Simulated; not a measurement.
Results of a calculation; reference values are marked as such.
All-electron atom: the thorium ion Th72+ in [Ar]. Level of theory: scalar-relativistic Kohn-Sham, exchange-only B88, spin-unpolarised, spherical densities, finite nucleus; Fermi nuclear charge, rms radius 5.7848 fm (a radial shooting solver on a logarithmic mesh with Libxc functionals).

Normalised radial functions P(r) = r R(r), r in bohr:

```
   r/bohr * 1s, o 3p (the largest magnitude, 7.39, reaches the edge; | marks zero, & curves that meet)
0.0007654                             o        *
0.0009499                             o         *
 0.001179                             o           *
 0.001463                             o            *
 0.001802                             o              *
 0.002236                             o                *
 0.002775                             o                  *
 0.003444                             |o                   *
 0.004274                             |o                     *
 0.005263                             |o                       *
 0.006531                             |o                        *
 0.008106                             | o                        *
  0.01006                             |  o                       *
  0.01249                             |  o                     *
  0.01537                             |   o                  *
  0.01908                             |    o             *
  0.02368                             |     o        *
  0.02939                             |      o   *
  0.03618                             |     o*
  0.04491                             |   *o
  0.05574                             | *o
  0.06917                            o|*
  0.08585                        o    *
   0.1057                    o        *
   0.1312                  o          *
   0.1628                   o         *
   0.2021                      o      *
   0.2508                         o   *
   0.3088                           o *
   0.3832                             &
   0.4756                             &
```

1s: eigenvalue -116048 eV, 0 radial nodes, <r> = 0.0141 bohr, 90 % of the charge inside 0.0261 bohr. 3p: eigenvalue -9398.1 eV, 1 radial node at r = 0.0652 bohr, <r> = 0.145 bohr, 90 % of the charge inside 0.216 bohr.

Cost: the run behind this took 0.06 s of wall time on one thread (processor not recorded).
